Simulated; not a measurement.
All-electron atom: No95+ in [He] 2s2 2p3 (the NIST ground configuration). All-electron calculation, Dirac Kohn-Sham, PBE, spin-unpolarised, spherical densities, finite nucleus; open shells fill j = l - 1/2 first; Fermi nuclear charge, rms radius 5.9 fm (estimated from 0.836 A^(1/3) + 0.57 fm). Program: a radial shooting solver on a logarithmic mesh with Libxc functionals.

Unscreened Slater integrals over Kohn-Sham orbitals (cm^-1). Large and small components are both included. Empty in this configuration: 3s1/2.

| integral | value |
|---|---|
| F0(2p3/2,2p3/2) | 4153100 |
| F2(2p3/2,2p3/2) | 1972800 |
| F0(2p3/2,2p1/2) | 4649100 |
| G2(2p3/2,2p1/2) | 1811600 |
| F0(2p3/2,2s1/2) | 4175000 |
| G1(2p3/2,2s1/2) | 2361100 |
| F0(2p3/2,1s1/2) | 5676800 |
| G1(2p3/2,1s1/2) | 865100 |
| F0(2p3/2,3s1/2) | 2235900 |
| G1(2p3/2,3s1/2) | 241490 |
| F0(2p1/2,2p1/2) | 5469000 |
| F0(2p1/2,2s1/2) | 4720200 |
| G1(2p1/2,2s1/2) | 2212400 |
| F0(2p1/2,1s1/2) | 7784000 |
| G1(2p1/2,1s1/2) | 1145600 |
| F0(2p1/2,3s1/2) | 2362700 |
| G1(2p1/2,3s1/2) | 245700 |
| F0(2s1/2,2s1/2) | 4288600 |
| F0(2s1/2,1s1/2) | 6412800 |
| G0(2s1/2,1s1/2) | 937580 |
| F0(2s1/2,3s1/2) | 2264800 |
| G0(2s1/2,3s1/2) | 247560 |
| F0(1s1/2,1s1/2) | 1.8343e+07 |
| F0(1s1/2,3s1/2) | 2803200 |
| G0(1s1/2,3s1/2) | 230600 |
| F0(3s1/2,3s1/2) | 1731900 |

Run time: the calculation behind this took 0.06 s of wall time on one thread (processor not recorded).
